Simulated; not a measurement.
Gas-phase electronic energies from the program, PBE0-D4/def2-TZVP geometries. CBS: MP2 limit from def2 TZ/QZ plus the TZ coupled-cluster correction, frozen cores. Functionals use def2-TZVPP. B3LYP here is the variant with VWN-RPA as its local correlation; programs differ in this. def2 core potentials past Kr. For In outer-core shells are correlated without core-valence functions, which leaves a few kJ/mol of doubt a bond. Scalar relativity is left out up to krypton. Each species was taken in one conformer, which may not be the lowest.

Reaction (substitution at a C–Zn bond): `C[CH2][Zn][CH3]` + `[NH2][In]([OH])[SH]` → `C[O][In]([NH2])[SH]` + `C[CH2][ZnH]`

`C[CH2][Zn][CH3]`:

```xyz
12

C    -0.010   -1.262    1.692
C    -0.095    0.214    1.304
Zn   -0.006    0.583   -0.615
C     0.084    0.948   -2.523
H     0.925   -1.720    1.359
H    -0.065   -1.404    2.777
H    -0.823   -1.848    1.254
H    -1.027    0.648    1.687
H     0.709    0.776    1.792
H    -0.585    0.288   -3.082
H     1.097    0.798   -2.905
H    -0.206    1.980   -2.740
```

`[NH2][In]([OH])[SH]`:

```xyz
8

N     0.734    1.191    0.969
In   -0.254   -0.106   -0.209
O    -2.100    0.427   -0.689
S     0.665   -2.062   -1.202
H     1.457    0.803    1.559
H     0.142    1.791    1.527
H    -2.513   -0.161   -1.325
H     1.868   -1.882   -0.631
```

`C[O][In]([NH2])[SH]`:

```xyz
11

C    -1.276    1.509    0.393
O    -0.347    0.618    0.943
In    0.632   -0.699   -0.170
N     2.041   -1.764    0.785
S     0.175   -0.711   -2.502
H    -1.687    2.128    1.198
H    -2.123    1.001   -0.091
H    -0.830    2.191   -0.346
H     1.891   -1.870    1.779
H     2.270   -2.664    0.388
H    -0.745    0.261   -2.379
```

`C[CH2][ZnH]`:

Cartesian coordinates in Å:
```
C -0.148 -0.012 -1.130
C -0.167 0.535 0.297
Zn 0.490 -0.685 1.676
H 0.862 -0.282 -1.451
H -0.527 0.719 -1.852
H -0.764 -0.909 -1.232
H -1.186 0.831 0.572
H 0.428 1.454 0.354
H 1.011 -1.651 2.767
```

```tsv
level	ΔE (eV)
B3LYP-D4	0.84
revPBE	0.93
HF/def2-TZVPP	0.73
SCS-MP2/def2-QZVPP	0.97
```

Question: What does CCSD(T)/CBS give? (Estimate.)

Answer: Computed: +0.96 eV. The listed levels differ from it by -0.12, -0.03, -0.23, 0.01 eV.

Largest T1 diagnostic among the species: 0.015.

From BLYP to BHLYP (50 % exact exchange), in def2-TZVPP and without D4, ΔE moves by −0.04 eV. Leaving LDA and LC-ωPBE aside and taking each functional with its dispersion term where it has one, the values, not all of them listed here, spread over 0.15 eV, from B97M-V to PBE-QIDH. LDA lies −0.03 eV from PBE without D4. At CCSD(T), def2-SVP lies −0.22 eV from the extrapolated value and def2-TZVPP −0.05 eV.

CCSD(T)/CBS has its own doubt, a few kJ/mol and more with outer-core shells, so smaller differences from it don't rank the levels.

Wall times of runs on species here (8 to 12 atoms): LC-wPBE/def2-TZVPP single point (4 runs), 1.8 to 6.6 s each on 2 to 4 threads; B3LYP-D4/def2-TZVPP single point (4 runs), 2.8 to 16 s each on 2 to 4 threads; CCSD(T)/def2-SVP single point (2 runs), 3.9 to 19 s each on 4 threads; PBE0-D4/def2-TZVP relaxation (4 runs), 10 s to 4 min each on 2 to 4 threads, plus one NVIDIA H100 GPU for one of the runs; MP2/def2-QZVPP single point (2 runs), 11 to 42 s each on 4 threads; CCSD(T)/def2-TZVPP single point (2 runs), 72 s to 6.9 min each on 4 threads. They ran on various AMD EPYC and Arm Neoverse processors (where recorded). Some hosts and some GPUs were shared, so the times are rough. The program was a development build.
